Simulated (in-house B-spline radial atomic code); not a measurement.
Ionisation energies along the 25-electron series, configuration [Ar] 3d7, as differences of self-consistent energies. NIST's values go from ground level to ground level; the uncertainty of those that are theory runs from under 0.1 % in few-electron ions to several per cent in heavy many-electron ones. Computed with a B-spline radial code for spherical atoms: non-relativistic Hartree-Fock, average of the configuration, point nuclei.

This level leaves out relativity, spin-orbit splitting included, which matters for heavy ions.

```json
{"ion": "Hg55+", "configuration after": "[Ar] 3d6", "ionisation energy (eV)": "5510.4", "IE/(q+1)² (eV)": "1.7572", "-ε less Coulomb ΔSCF (eV)": "3.1718", "tabulated value (eV)": "5490", "tabulated kind": "tabulated theory", "computed minus tabulated (eV)": "20"}
{"ion": "Tl56+", "configuration after": "[Ar] 3d6", "ionisation energy (eV)": "5695.9", "IE/(q+1)² (eV)": "1.7531", "-ε less Coulomb ΔSCF (eV)": "3.173", "tabulated value (eV)": "5674", "tabulated kind": "tabulated theory", "computed minus tabulated (eV)": "22"}
{"ion": "Pb57+", "configuration after": "[Ar] 3d6", "ionisation energy (eV)": "5884.4", "IE/(q+1)² (eV)": "1.7492", "-ε less Coulomb ΔSCF (eV)": "3.1742", "tabulated value (eV)": "5862", "tabulated kind": "tabulated theory", "computed minus tabulated (eV)": "22"}
{"ion": "Bi58+", "configuration after": "[Ar] 3d6", "ionisation energy (eV)": "6075.9", "IE/(q+1)² (eV)": "1.7454", "-ε less Coulomb ΔSCF (eV)": "3.1753", "tabulated value (eV)": "6054", "tabulated kind": "tabulated theory", "computed minus tabulated (eV)": "22"}
{"ion": "Po59+", "configuration after": "[Ar] 3d6", "ionisation energy (eV)": "6270.5", "IE/(q+1)² (eV)": "1.7418", "-ε less Coulomb ΔSCF (eV)": "3.1764", "tabulated value (eV)": "6248", "tabulated kind": "tabulated theory", "computed minus tabulated (eV)": "22"}
{"ion": "At60+", "configuration after": "[Ar] 3d6", "ionisation energy (eV)": "6468.0", "IE/(q+1)² (eV)": "1.7382", "-ε less Coulomb ΔSCF (eV)": "3.1775", "tabulated value (eV)": "6445", "tabulated kind": "tabulated theory", "computed minus tabulated (eV)": "23"}
{"ion": "Rn61+", "configuration after": "[Ar] 3d6", "ionisation energy (eV)": "6668.6", "IE/(q+1)² (eV)": "1.7348", "-ε less Coulomb ΔSCF (eV)": "3.1786", "tabulated value (eV)": "6646", "tabulated kind": "tabulated theory", "computed minus tabulated (eV)": "23"}
{"ion": "Fr62+", "configuration after": "[Ar] 3d6", "ionisation energy (eV)": "?", "IE/(q+1)² (eV)": "?", "-ε less Coulomb ΔSCF (eV)": "?", "tabulated value (eV)": "?", "tabulated kind": "tabulated theory", "computed minus tabulated (eV)": "?"}
{"ion": "Ra63+", "configuration after": "[Ar] 3d6", "ionisation energy (eV)": "?", "IE/(q+1)² (eV)": "?", "-ε less Coulomb ΔSCF (eV)": "?", "tabulated value (eV)": "?", "tabulated kind": "tabulated theory", "computed minus tabulated (eV)": "?"}
{"ion": "Ac64+", "configuration after": "[Ar] 3d6", "ionisation energy (eV)": "7288.6", "IE/(q+1)² (eV)": "1.7251", "-ε less Coulomb ΔSCF (eV)": "3.1816", "tabulated value (eV)": "7265", "tabulated kind": "tabulated theory", "computed minus tabulated (eV)": "24"}
{"ion": "Th65+", "configuration after": "[Ar] 3d6", "ionisation energy (eV)": "?", "IE/(q+1)² (eV)": "?", "-ε less Coulomb ΔSCF (eV)": "?", "tabulated value (eV)": "?", "tabulated kind": "tabulated theory", "computed minus tabulated (eV)": "?"}
{"ion": "Pa66+", "configuration after": "[Ar] 3d6", "ionisation energy (eV)": "7717.0", "IE/(q+1)² (eV)": "1.7191", "-ε less Coulomb ΔSCF (eV)": "3.1835", "tabulated value (eV)": "7690", "tabulated kind": "tabulated theory", "computed minus tabulated (eV)": "27"}
{"ion": "U67+", "configuration after": "[Ar] 3d6", "ionisation energy (eV)": "7935.7", "IE/(q+1)² (eV)": "1.7162", "-ε less Coulomb ΔSCF (eV)": "3.1844", "tabulated value (eV)": "7910", "tabulated kind": "tabulated theory", "computed minus tabulated (eV)": "26"}
{"ion": "Np68+", "configuration after": "[Ar] 3d6", "ionisation energy (eV)": "8157.5", "IE/(q+1)² (eV)": "1.7134", "-ε less Coulomb ΔSCF (eV)": "3.1853", "tabulated value (eV)": "8130", "tabulated kind": "tabulated theory", "computed minus tabulated (eV)": "28"}
{"ion": "Pu69+", "configuration after": "[Ar] 3d6", "ionisation energy (eV)": "8382.3", "IE/(q+1)² (eV)": "1.7107", "-ε less Coulomb ΔSCF (eV)": "3.1862", "tabulated value (eV)": "8360", "tabulated kind": "tabulated theory", "computed minus tabulated (eV)": "22"}
{"ion": "Am70+", "configuration after": "[Ar] 3d6", "ionisation energy (eV)": "8610.1", "IE/(q+1)² (eV)": "1.708", "-ε less Coulomb ΔSCF (eV)": "3.1871", "tabulated value (eV)": "8590", "tabulated kind": "tabulated theory", "computed minus tabulated (eV)": "20"}
{"ion": "Cm71+", "configuration after": "[Ar] 3d6", "ionisation energy (eV)": "8841.0", "IE/(q+1)² (eV)": "1.7054", "-ε less Coulomb ΔSCF (eV)": "3.1879", "tabulated value (eV)": "8820", "tabulated kind": "tabulated theory", "computed minus tabulated (eV)": "21"}
{"ion": "Bk72+", "configuration after": "[Ar] 3d6", "ionisation energy (eV)": "9074.9", "IE/(q+1)² (eV)": "1.7029", "-ε less Coulomb ΔSCF (eV)": "3.1887", "tabulated value (eV)": "9050", "tabulated kind": "tabulated theory", "computed minus tabulated (eV)": "25"}
{"ion": "Cf73+", "configuration after": "[Ar] 3d6", "ionisation energy (eV)": "9311.8", "IE/(q+1)² (eV)": "1.7005", "-ε less Coulomb ΔSCF (eV)": "3.1895", "tabulated value (eV)": "9290", "tabulated kind": "tabulated theory", "computed minus tabulated (eV)": "22"}
{"ion": "Es74+", "configuration after": "[Ar] 3d6", "ionisation energy (eV)": "9551.7", "IE/(q+1)² (eV)": "1.6981", "-ε less Coulomb ΔSCF (eV)": "3.1903", "tabulated value (eV)": "9530", "tabulated kind": "tabulated theory", "computed minus tabulated (eV)": "22"}
```

(1) Fill in the row of Fr62+.

(2) Fill in the row of Ra63+.

(3) Fill in the row of Th65+.

Results:

(1) ionisation energy (eV): 6872.2; IE/(q+1)² (eV): 1.7315; -ε less Coulomb ΔSCF (eV): 3.1796; tabulated value (eV): 6849; computed minus tabulated (eV): 23.

(2) ionisation energy (eV): 7078.9; IE/(q+1)² (eV): 1.7282; -ε less Coulomb ΔSCF (eV): 3.1806; tabulated value (eV): 7056; computed minus tabulated (eV): 23.

(3) ionisation energy (eV): 7501.3; IE/(q+1)² (eV): 1.7221; -ε less Coulomb ΔSCF (eV): 3.1826; tabulated value (eV): 7480; computed minus tabulated (eV): 21.

Time and hardware: 40 timed runs behind this took 0.03 to 0.06 s of wall time each (median 0.05 s), on one thread (processor not recorded).
